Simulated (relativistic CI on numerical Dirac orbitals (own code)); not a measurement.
## Inner-shell lines of Fl¹⁰¹⁺

Computed by Dirac-Coulomb-Breit CI, separate exchange-only KLI orbitals for each configuration, a model potential for QED, valence Slater integrals scaled by 0.9 (own radial code, finite nucleus).

Configuration list (outside the closed core 1s2 2s2): 2p⁶3s²3p, 2p⁵3s²3p3d, 2p⁵3s²3p4s, 2p⁵3s²3p4d, 2p⁵3s3p²4s, 2p⁶3s3p². Levels of other configurations are missing.

The table holds the strongest lines. The upper levels have an inner-shell vacancy. Auger decay, open to those above the ionisation limit, is not computed, and radiative decays to configurations outside the model are missing too. Absolute energies can be off by a few tenths of a per cent, and at this charge the scaling can make term splittings too narrow, so close lines can change order. LS names give the leading component, which can be well under half, for lower levels too. Brackets number the levels in order of energy.

```tsv
λ (Å)	Upper	Lower	A (s⁻¹)	gA (s⁻¹)
0.534651	2p⁵3s²3p3d ²P1/2 [24]	2p⁶3s²3p ²P°1/2 [1]	1.63e+16	3.26e+16
0.534636	2p⁵3s²3p3d ²D5/2 [47]	2p⁶3s²3p ²P°3/2 [3]	5.90e+15	3.54e+16
0.534468	2p⁵3s²3p3d ²D3/2 [25]	2p⁶3s²3p ²P°1/2 [1]	1.61e+16	6.45e+16
0.533963	2p⁵3s²3p3d ²D5/2 [49]	2p⁶3s²3p ²P°3/2 [3]	8.51e+15	5.11e+16
0.533845	2p⁵3s²3p3d ²P3/2 [50]	2p⁶3s²3p ²P°3/2 [3]	1.53e+16	6.13e+16
0.533745	2p⁵3s²3p3d ²S1/2 [51]	2p⁶3s²3p ²P°3/2 [3]	1.47e+16	2.94e+16
0.408855	2p⁵3s²3p4d ²P1/2 [74]	2p⁶3s²3p ²P°1/2 [1]	5.56e+15	1.11e+16
0.40882	2p⁵3s²3p4d ²D3/2 [75]	2p⁶3s²3p ²P°1/2 [1]	5.48e+15	2.19e+16
0.408482	2p⁵3s²3p4d ²D5/2 [127]	2p⁶3s²3p ²P°3/2 [3]	2.27e+15	1.36e+16
0.408409	2p⁵3s²3p4d ²P3/2 [128]	2p⁶3s²3p ²P°3/2 [3]	3.37e+15	1.35e+16
0.408201	2p⁵3s²3p4d ²D5/2 [133]	2p⁶3s²3p ²P°3/2 [3]	2.33e+15	1.40e+16
0.357846	2p⁵3s²3p3d ²D3/2 [137]	2p⁶3s²3p ²P°1/2 [1]	9.23e+15	3.69e+16
0.357479	2p⁵3s²3p3d ²P1/2 [138]	2p⁶3s²3p ²P°1/2 [1]	1.17e+16	2.33e+16
0.35728	2p⁵3s²3p3d ²P3/2 [167]	2p⁶3s²3p ²P°3/2 [3]	1.02e+16	4.09e+16
0.357193	2p⁵3s²3p3d ²D5/2 [168]	2p⁶3s²3p ²P°3/2 [3]	1.12e+16	6.73e+16
0.357182	2p⁵3s²3p3d ⁴P1/2 [169]	2p⁶3s²3p ²P°3/2 [3]	1.17e+16	2.34e+16
0.356716	2p⁵3s²3p3d ²D3/2 [139]	2p⁶3s²3p ²P°1/2 [1]	2.39e+15	9.57e+15
0.29404	2p⁵3s²3p4d ²D3/2 [185]	2p⁶3s²3p ²P°1/2 [1]	2.87e+15	1.15e+16
0.293571	2p⁵3s²3p4d ²P3/2 [214]	2p⁶3s²3p ²P°3/2 [3]	3.98e+15	1.59e+16
0.293532	2p⁵3s²3p4d ²D5/2 [216]	2p⁶3s²3p ²P°3/2 [3]	4.38e+15	2.63e+16
```

The run behind this needed 0.98 s on one thread (processor not recorded).
